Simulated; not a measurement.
Reactions of `N[SiH](O)F`.

Gas-phase electronic energies from the program, PBE0-D4/def2-TZVP geometries. CBS: MP2 limit from def2 TZ/QZ plus the TZ coupled-cluster correction, frozen cores. Small cases extrapolate CCSD(T) itself. DFT in def2-TZVPP. Open shells (•) are unrestricted, without spin–orbit coupling. Spin–orbit coupling would lower the free atoms: a little for F. Bonds to Ge are less sure, by a few kJ/mol each and by 10 to 20 or more in all where they break to atoms, as the def2 sets lack core-valence functions. Scalar relativity is left out up to krypton. Each species was taken in one conformer, which may not be the lowest.

| reaction | PBE0-D4 (kcal/mol) | MP2/CBS(def2) (kcal/mol) | PBE-D4 (kcal/mol) | r2SCAN-D4 (kcal/mol) |
| --- | --- | --- | --- | --- |
| `N[SiH](O)F` + H₂S → `N[SiH](O)S` + H–F | 20.5 | 21.3 | 19.9 | 23.3 |
| `N[SiH](O)F` → F• + `N[SiH]O`• | 159.1 | 175.1 | 161.8 | 161.1 |
| `N[SiH](O)F` + `CCl` → `N[SiH](F)CCl` + H₂O | 27.2 | 28.2 | 26.2 | 29.3 |
| `N[SiH](O)F` + H• → `N[Si](O)F`• + H₂ | -7.8 | -5.0 | -10.6 | -11.2 |
| `N[SiH](O)F` + `N[SiH2]S` → `N[SiH2]S[SiH](N)F` + H₂O | 6.3 | 7.3 | 5.5 | 8.4 |
| `N[SiH](O)F` + CH₃SH → `CS[SiH](O)F` + NH₃ | 0.4 | 1.1 | -0.7 | 1.0 |
| `N[SiH](O)F` + `N[SiH](O)Cl` → `O[Si@H](F)N[Si@H](O)Cl` + NH₃ | -3.5 | -3.3 | -3.6 | -3.3 |
| `N[SiH](O)F` + `[NH2][GeH2][NH2]` → `[NH2][GeH2][NH][SiH](N)F` + H₂O | 4.9 | 4.7 | 5.0 | 6.6 |
| `N[SiH](O)F` + `[SiH3]`• → `N[SiH]([O])F`• + SiH₄ | 29.3 | 41.5 | 25.2 | 26.5 |
| `N[SiH](O)F` → H• + `[NH][SiH](O)F`• | 117.6 | 125.0 | 117.5 | 116.3 |

**Question.** Give the CCSD(T)/CBS values in the same order. (Best estimate.)

**Answer.** The program gave: 22.6, 167.5, 28.1, -7.2, 8.5, 1.8, -3.5, 5.0, 32.5, 122.0 kcal/mol.

Largest T1 diagnostic: 0.025, for `N[SiH]([O])F`•, so its coupled-cluster energy is less sure.

Extrapolated directly: `N[SiH](O)F` + `[SiH3]`• → `N[SiH]([O])F`• + SiH₄; `N[SiH](O)F` → H• + `[NH][SiH](O)F`•.

Wall-clock times of runs on species here (2 to 14 atoms): PBE-D4/def2-TZVPP single point (23 runs), 0.1 to 8 s each on 2 to 4 threads, plus one NVIDIA H100 GPU for 3 of the runs; PBE0-D4/def2-TZVP relaxation (23 runs), 0.15 s to 3.2 min each on 2 to 4 threads, plus one NVIDIA H100 GPU for 3 of the runs. They ran on various AMD EPYC, Arm Neoverse and Intel Xeon processors (where recorded). Some hosts and some GPUs were shared, and the program was a development build.
